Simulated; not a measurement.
Reactions of C₄H₆BF, SMILES `BC=C(F)C=C`.

Computed with an electronic-structure code on PBE0-D4/def2-TZVP structures; ΔE is electronic, products minus reactants. CCSD(T)/CBS is the MP2 limit (def2-TZVPP, def2-QZVPP) plus CCSD(T) − MP2 in def2-TZVPP, frozen cores. This one scheme is used for every species, atoms too. Double bonds are as drawn, so ΔE can hold a change between cis and trans. Functionals use def2-TZVPP. No spin–orbit coupling; open shells (•) take unrestricted orbitals. Spin–orbit coupling would lower the free atoms: a little for B, C, F. Bonds to Ge are less sure, by a few kJ/mol each and by 10 to 20 or more in all where they break to atoms, as the def2 sets lack core-valence functions. Scalar relativity is left out up to krypton. Each species was taken in one conformer, which may not be the lowest.

| reaction | ωB97M-V (kJ/mol) | ωB97X-V (kJ/mol) | CCSD(T)/CBS(def2) (kJ/mol) |
| --- | --- | --- | --- |
| `B/C=C(\F)C=C` + HCl → `B/C=C(\F)Cl` + ethylene | 57 | 57 | 62 |
| `B/C=C(\F)C=C` + `C1[O][GeH2][O]1` → `[BH2][GeH]1[O]C[O]1` + `C=CC(=C)F` | 49 | 45 | 42 |
| `B/C=C(\F)C=C` + `CSC=N` → `BN=CSC` + `C=CC(=C)F` | -82 | -79 | -81 |
| `B/C=C(\F)C=C` + H–F → `C=C/C(F)=C\F` + BH₃ | 136 | 129 | 147 |
| `B/C=C(\F)C=C` + `OB(S)Cl` → `BSB(O)Cl` + `C=CC(=C)F` | -36 | -37 | -40 |
| `B/C=C(\F)C=C` + H₂ → `C=CC(=C)F` + BH₃ | 24 | 21 | 22 |
| `B/C=C(\F)C=C` + `[SiH3]Cl` → `B[SiH2]Cl` + `C=CC(=C)F` | 62 | 57 | 57 |
| `B/C=C(\F)C=C` + NH₃ → `B/C=C(/N)F` + ethylene | -2 | -3 | 11 |
| `B/C=C(\F)C=C` + `Cl[SiH]1N[SiH2]1` → `BN1[SiH2][SiH]1Cl` + `C=CC(=C)F` | -79 | -78 | -81 |
| `B/C=C(\F)C=C` → B• + 4 C• + F• + 6 H• | 5046 | 5028 | 5009 |

Largest T1 diagnostic: 0.015, for `BN=CSC`.

Wall times of runs on species here (2 to 12 atoms): PBE0-D4/def2-TZVPP single point (21 runs), 0.05 to 6.5 s each; wB97X-V/def2-TZVPP single point (21 runs), 0.15 to 13 s each; PBE0-D4/def2-TZVP relaxation (21 runs), 0.15 s to 1.8 min each; PBE0-D4/def2-TZVP vibrational analysis (18 runs), 0.15 s to 5.1 min each. They ran on 2 to 4 threads of various AMD EPYC, Arm Neoverse and Intel Xeon processors (where recorded). Some hosts were shared, so the times are rough. The program was a development build.
